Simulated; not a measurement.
Born–Oppenheimer molecular dynamics of CH$_{3}$Cl$_{2}$FOSi (9 atoms, charge 0, multiplicity 1). It starts from a rough guess of a transition structure, not a stationary point.

Method: UHF/6-31G.

| Property | Result |
| --- | --- |
| ensemble | NVE (velocity Verlet) |
| time step | 0.5 fs |
| steps asked | 150 |
| starting velocities drawn for | 600 K |
| seed | 424734 |

Frames 1 fs apart, positions in Å.

Velocities at 55 fs (Å/ps):

```
Si 21.78 -2.18 11.15
F -17.00 11.43 -8.70
O 8.00 -8.01 10.67
C -10.57 10.40 -21.40
H -20.09 7.63 -40.02
Cl -1.32 -0.30 -6.73
Cl -5.41 -6.32 5.29
H -13.22 -38.37 13.41
H -17.28 112.13 16.08
```

```xyz
9
Properties=species:S:1:pos:R:3 time_fs=55 energy_less_start_eV=-2.602 T=3473
Si 0.142 0.879 -0.373
F 1.726 0.894 -0.370
O -0.220 -0.734 0.062
C -1.223 -1.803 0.370
H -0.960 -2.887 -0.377
Cl -0.732 1.943 1.261
Cl 0.180 2.264 -2.382
H -0.898 -2.262 1.348
H -2.317 -1.542 0.368
9
Properties=species:S:1:pos:R:3 time_fs=56 energy_less_start_eV=-2.422 T=3277
Si 0.163 0.877 -0.362
F 1.710 0.905 -0.379
O -0.212 -0.742 0.072
C -1.232 -1.794 0.348
H -0.986 -2.858 -0.408
Cl -0.733 1.943 1.255
Cl 0.175 2.258 -2.376
H -0.915 -2.292 1.355
H -2.324 -1.430 0.382
9
Properties=species:S:1:pos:R:3 time_fs=57 energy_less_start_eV=-2.452 T=3309
Si 0.183 0.875 -0.351
F 1.696 0.917 -0.387
O -0.205 -0.749 0.082
C -1.241 -1.788 0.326
H -1.024 -2.789 -0.421
Cl -0.735 1.943 1.248
Cl 0.169 2.251 -2.370
H -0.940 -2.306 1.345
H -2.309 -1.324 0.392
9
Properties=species:S:1:pos:R:3 time_fs=58 energy_less_start_eV=-2.656 T=3528
Si 0.201 0.872 -0.340
F 1.686 0.928 -0.395
O -0.199 -0.756 0.091
C -1.249 -1.785 0.305
H -1.074 -2.683 -0.419
Cl -0.736 1.943 1.241
Cl 0.163 2.243 -2.364
H -0.973 -2.302 1.315
H -2.271 -1.231 0.396
9
Properties=species:S:1:pos:R:3 time_fs=59 energy_less_start_eV=-2.725 T=3595
Si 0.216 0.868 -0.330
F 1.680 0.939 -0.403
O -0.193 -0.762 0.099
C -1.256 -1.782 0.286
H -1.133 -2.552 -0.410
Cl -0.737 1.943 1.234
Cl 0.157 2.236 -2.356
H -1.014 -2.282 1.268
H -2.212 -1.156 0.394
9
Properties=species:S:1:pos:R:3 time_fs=60 energy_less_start_eV=-2.331 T=3172
Si 0.227 0.864 -0.320
F 1.679 0.951 -0.411
O -0.187 -0.767 0.105
C -1.264 -1.777 0.269
H -1.198 -2.425 -0.418
Cl -0.739 1.943 1.227
Cl 0.150 2.227 -2.349
H -1.058 -2.252 1.210
H -2.141 -1.100 0.386
9
Properties=species:S:1:pos:R:3 time_fs=61 energy_less_start_eV=-2.146 T=2975
Si 0.235 0.859 -0.309
F 1.684 0.962 -0.418
O -0.180 -0.772 0.111
C -1.271 -1.766 0.257
H -1.265 -2.338 -0.479
Cl -0.740 1.943 1.220
Cl 0.144 2.218 -2.341
H -1.103 -2.220 1.155
H -2.069 -1.062 0.372
9
Properties=species:S:1:pos:R:3 time_fs=62 energy_less_start_eV=-2.467 T=3314
Si 0.238 0.853 -0.299
F 1.694 0.974 -0.426
O -0.173 -0.774 0.116
C -1.278 -1.749 0.248
H -1.333 -2.297 -0.601
Cl -0.741 1.944 1.213
Cl 0.137 2.209 -2.332
H -1.142 -2.202 1.119
H -2.010 -1.033 0.355
9
Properties=species:S:1:pos:R:3 time_fs=63 energy_less_start_eV=-2.593 T=3458
Si 0.239 0.847 -0.289
F 1.710 0.986 -0.433
O -0.164 -0.776 0.120
C -1.285 -1.728 0.239
H -1.403 -2.273 -0.744
Cl -0.743 1.944 1.206
Cl 0.130 2.199 -2.323
H -1.174 -2.206 1.113
H -1.979 -1.003 0.339
9
Properties=species:S:1:pos:R:3 time_fs=64 energy_less_start_eV=-2.600 T=3468
Si 0.236 0.840 -0.280
F 1.730 0.998 -0.441
O -0.154 -0.777 0.123
C -1.290 -1.705 0.226
H -1.470 -2.248 -0.869
Cl -0.744 1.945 1.199
Cl 0.122 2.189 -2.313
H -1.199 -2.231 1.129
H -1.983 -0.965 0.326
9
Properties=species:S:1:pos:R:3 time_fs=65 energy_less_start_eV=-2.584 T=3451
Si 0.232 0.832 -0.270
F 1.754 1.010 -0.448
O -0.143 -0.777 0.126
C -1.294 -1.681 0.210
H -1.528 -2.213 -0.958
Cl -0.746 1.946 1.192
Cl 0.115 2.179 -2.304
H -1.220 -2.269 1.148
H -2.019 -0.920 0.317
9
Properties=species:S:1:pos:R:3 time_fs=66 energy_less_start_eV=-2.577 T=3446
Si 0.226 0.824 -0.262
F 1.780 1.022 -0.455
O -0.132 -0.776 0.127
C -1.299 -1.657 0.191
H -1.574 -2.166 -1.004
Cl -0.747 1.947 1.186
Cl 0.107 2.168 -2.293
H -1.238 -2.306 1.152
H -2.073 -0.880 0.311
```

Of the whole run (75 fs, mean temperature of the second half 3424 K): The conserved energy stayed within 3.1 meV per atom of its start (net change -0.49 meV per atom), so there is no drift, though single steps change it by up to 26 meV in the whole system, a sign of fast motions only just resolved. The kinetic energy rose, since the run started high on the potential surface and went downhill. A run of 0.075 ps of so small a system gives no equilibrium averages. The orbitals were unrestricted but ended closed-shell. Limits of this set-up: no polarisation functions.

The run took 7.3 min on 1 thread of Arm Neoverse V1, on a shared host, peak memory 0.21 GiB.
